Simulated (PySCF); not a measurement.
Intended: C2Cl4 (SMILES ClC(Cl)=C(Cl)Cl), singlet, at a GFN2-xTB geometry, HF/6-31G, IEF-PCM(water) (PySCF).

The PySCF input:
```python
from pyscf import gto, scf, solvent

mol = gto.M(
    atom='''
C     0.003052    0.002625    0.669260
C    -0.003052   -0.002625   -0.669260
Cl    0.002984    1.458141    1.570610
Cl    0.011395   -1.445778    1.581959
Cl   -0.002984   -1.458141   -1.570610
Cl   -0.011395    1.445778   -1.581959
''',
    basis='6-31g',
    charge=0,
    spin=0,
    verbose=4,
)

mf = scf.RHF(mol)
mf = mf.PCM()
mf.with_solvent.method = 'IEF-PCM'
mf.with_solvent.eps = 1.78
mf.kernel()
```

It wrote (shortened):

```
PySCF version 2.14.0

[INPUT] verbose = 4
[INPUT] num. atoms = 6
[INPUT] num. electrons = 80
[INPUT] charge = 0
[INPUT] spin (= nelec alpha-beta = 2S) = 0
[INPUT] symmetry False subgroup None
[INPUT] Mole.unit = angstrom
[INPUT] Symbol           X                Y                Z      unit          X                Y                Z       unit  Magmom
[INPUT]  1 C      0.003052000000   0.002625000000   0.669260000000 AA    0.005767444132   0.004960531077   1.264718106126 Bohr   0.0
[INPUT]  2 C     -0.003052000000  -0.002625000000  -0.669260000000 AA   -0.005767444132  -0.004960531077  -1.264718106126 Bohr   0.0
[INPUT]  3 Cl     0.002984000000   1.458141000000   1.570610000000 AA    0.005638942756   2.755487140999   2.968022748503 Bohr   0.0
[INPUT]  4 Cl     0.011395000000  -1.445778000000   1.581959000000 AA    0.021533429189  -2.732124456921   2.989469250291 Bohr   0.0
[INPUT]  5 Cl    -0.002984000000  -1.458141000000  -1.570610000000 AA   -0.005638942756  -2.755487140999  -2.968022748503 Bohr   0.0
[INPUT]  6 Cl    -0.011395000000   1.445778000000  -1.581959000000 AA   -0.021533429189   2.732124456921  -2.989469250291 Bohr   0.0

nuclear repulsion = 494.787950065737
number of shells = 38
number of NR pGTOs = 228
number of NR cGTOs = 70
basis = 6-31g
ecp = {}

******** <class 'pyscf.solvent._attach_solvent.PCMRHF'> ********
method = PCMRHF
initial guess = minao
damping factor = 0
level_shift factor = 0
DIIS = <class 'pyscf.scf.diis.CDIIS'>
diis_start_cycle = 1
diis_space = 8
diis_damp = 0
SCF conv_tol = 1e-09
SCF conv_tol_grad = None
SCF max_cycles = 50
direct_scf = True
direct_scf_tol = 1e-13
******** <class 'pyscf.solvent.pcm.PCM'> (In testing) ********

WARN: PCM is an experimental feature. It is still in testing.
Features and APIs may be changed in the future.

lebedev_order = 29 (302 grids per sphere)
eps = 1.78
frozen = False
Set gradient conv threshold to 3.16228e-05
Initial guess from minao.
PCM E_diel = -5.95013380838843e-05
Solvent Energy = -5.95013380838843e-05
init E= -1914.93696730012
  HOMO = -0.177664277027049  LUMO = 0.0708991788207045  gap/eV = 6.76376
PCM E_diel = -0.00381765664364593
Solvent Energy = -0.00381765664364593
cycle= 1 E= -1913.28997067649  delta_E= 1.65  |g|= 0.697  |ddm|= 3.17
  HOMO = -0.453873997443616  LUMO = -0.0561738251674482  gap/eV = 10.82197
PCM E_diel = -0.000622037933458877
Solvent Energy = -0.000622037933458877
cycle= 2 E= -1913.39528603522  delta_E= -0.105  |g|= 0.483  |ddm|= 2.55
  HOMO = -0.383073785575035  LUMO = 0.0903535576431997  gap/eV = 12.88261
PCM E_diel = -0.000675289966361006
Solvent Energy = -0.000675289966361006
cycle= 3 E= -1913.45972111984  delta_E= -0.0644  |g|= 0.0433  |ddm|= 1.05
  HOMO = -0.374833368376938  LUMO = 0.104603620413982  gap/eV = 13.04614
PCM E_diel = -0.000690775370696964
Solvent Energy = -0.000690775370696964
cycle= 4 E= -1913.46109256214  delta_E= -0.00137  |g|= 0.0111  |ddm|= 0.232
  HOMO = -0.37680242252624  LUMO = 0.103883945468257  gap/eV = 13.08014
PCM E_diel = -0.000690683814068512
Solvent Energy = -0.000690683814068512
cycle= 5 E= -1913.46119523747  delta_E= -0.000103  |g|= 0.00271  |ddm|= 0.0571
  HOMO = -0.37648444718036  LUMO = 0.104533156729134  gap/eV = 13.08916
PCM E_diel = -0.000689774388301543
Solvent Energy = -0.000689774388301543
cycle= 6 E= -1913.46120184206  delta_E= -6.6e-06  |g|= 0.000475  |ddm|= 0.0123
  HOMO = -0.376432297553081  LUMO = 0.104714212715921  gap/eV = 13.09266
PCM E_diel = -0.000689616826011679
Solvent Energy = -0.000689616826011679
cycle= 7 E= -1913.46120203094  delta_E= -1.89e-07  |g|= 5.88e-05  |ddm|= 0.00148
  HOMO = -0.376439739973375  LUMO = 0.104711072149871  gap/eV = 13.09278
PCM E_diel = -0.00068962309677617
Solvent Energy = -0.00068962309677617
cycle= 8 E= -1913.46120203343  delta_E= -2.5e-09  |g|= 6.71e-06  |ddm|= 0.000214
  HOMO = -0.376440552434615  LUMO = 0.10471156656813  gap/eV = 13.09282
PCM E_diel = -0.000689631000154677
Solvent Energy = -0.000689631000154677
cycle= 9 E= -1913.46120203347  delta_E= -3.82e-11  |g|= 9.49e-07  |ddm|= 2.76e-05
  HOMO = -0.376440638150367  LUMO = 0.104711537905958  gap/eV = 13.09282
PCM E_diel = -0.000689631529472981
Solvent Energy = -0.000689631529472981
Extra cycle  E= -1913.46120203347  delta_E= -1.82e-12  |g|= 3.36e-07  |ddm|= 2.53e-06
converged SCF energy = -1913.46120203347
```

**Question.** Find the mistake and give the fix.

**Answer.** The optical dielectric constant of water was typed for the static one. The run ends without an error, but with the wrong result: -1913.46120 Eh against -1913.46284 Eh for the correct input (1.03 kcal/mol). Mend: 78.3553.
```diff
 mf.with_solvent.method = 'IEF-PCM'
-mf.with_solvent.eps = 1.78
+mf.with_solvent.eps = 78.3553
 mf.kernel()
```
